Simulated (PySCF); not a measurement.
**Peak assignment**

Bonds (- single, = double, # triple, : aromatic): F1-C2 1.353 Å, C2-F3 1.364 Å, C2-C4 1.497 Å, C4=C5 1.337 Å, C5-C6 1.480 Å, C6-C7 1.474 Å, C7-O8 1.407 Å, O8-C6 1.410 Å. C2 carries H9; C4 carries H10; C5 carries H11; C6 carries H12; C7 carries H13, H14. Stereochemistry as in FC(F)/C=C\[C@@H]1CO1. H13 is cis to C5 on the ring; H14 is trans to C5 on the ring.

PySCF 2.14.0 with density-fitted response routines calculation with PBE0/pcSseg-1 with gauge-including orbitals, structure optimised with PBE0-D3(BJ)/def2-SVP and J couplings at B3LYP/pcJ-1 (spin–dipole term only in couplings to heteroatoms); no solvent model, one computed conformer, no relativistic terms.

Shifts are taken against calculated references (same method and geometry level): ¹³C, ¹H against TMS.

(1) Assign these signals to the numbered atoms. ¹³C{¹H} NMR (computed): δ 141.9 (CH, dd, J = 14.1, 10.3 Hz), 136.8 (CH, dd, J = 38.1, 18.5 Hz), 113.5 (CH, dd, J = 292.2, 290.7 Hz), 51.0 (CH2), 49.5 (CH).

(2) Assign these signals to the numbered atoms. ¹H NMR (400 MHz, computed): δ 7.10 (m, 1H), 6.04 (m, 1H), 5.85 (m, 1H), 3.03 (m, 1H), 2.78 (dd, J = 8.0, 4.1 Hz, 1H), 2.51 (ddd, J = 8.0, 1.9, 1.0 Hz, 1H).

Results:

(1) 
141.9 → C5, alkene CH: as expected for a trigonal carbon in a double bond
136.8 → C4, alkene CH
113.5 → C2, allylic sp3 CH bonded to 2 F: 2 electronegative neighbours deshield it
51.0 → C7, epoxide ring carbon: pulled downfield by the heteroatom
49.5 → C6, epoxide ring carbon

C7 and C6 lie closer than the usual error of such a calculation, so a measured spectrum could show them in the other order.

(2) 
7.10 → H9, hydrogen on an allylic sp3 CH bonded to 2 F: its carbon carries F, an electronegative neighbour
6.04 → H11, hydrogen on an alkene CH: olefinic region
5.85 → H10, hydrogen on an alkene CH
3.03 → H12, hydrogen on an epoxide ring carbon: its carbon carries O, which withdraws density
2.78 → H14, hydrogen on an epoxide ring carbon
2.51 → H13, hydrogen on an epoxide ring carbon

C–F couplings over four or more bonds (about 3 Hz to the para carbon of a fluoroarene) are left out. Common functionals overestimate the size of one-bond C–F couplings by tens of Hz; these are unscaled. Splittings below 1 Hz are ignored in the labels, and close J values are merged. Unscaled 3J(H,H) at this level run about 10 % above measured values. Shifts are as computed. Against solution values, carbons near 30 ppm lie about +2 ppm off and those near 130 ppm about +5 ppm. Of 1211 compounds with measured shifts, 218 miss one by over three times the rms of a fit or turn the order of signals round; such compounds aren't used in these exercises. Couplings across =CH–CH2 type bonds come from one rotamer and its mirror image, and can be 1–2 Hz further off. 3J across rotatable bonds or in flexible rings reflects this conformer alone.

Wall times with 14 atoms in the input: PBE0/pcSseg-1 NMR shielding, 15 s; B3LYP/pcJ-1 indirect spin-spin coupling, 52 s. They ran on one thread (processor not recorded). Each time covers all that its run computed.
